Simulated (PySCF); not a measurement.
Correlation energy of At⁺ (astatine, charge +1)

[Xe] 4f14 5d10 6s2 6p4, high-spin 3P determinant. Computed with PySCF 2.14 in x2c-TZVPPall (11s7p6d3f, 83 functions), with the spin-free X2C one-electron Hamiltonian (Gaussian nucleus). Frozen: [Xe] 4f14 5d10; 6 electrons correlated.

```tsv
level	correlation energy (mhartree)
CCSD	-88.81
(T)	-2.10
CCSD(T)	-90.91
```

Diagnostics: T1 = 0.0057, D1 = 0.0160, largest double amplitude 0.044.

Is a single reference adequate?

Yes, within this model without spin-orbit coupling: T1 lies below 0.03 and no double amplitude reaches 0.07.

Spin-orbit coupling is strong in this species, so the high-spin LS determinant is a model state.
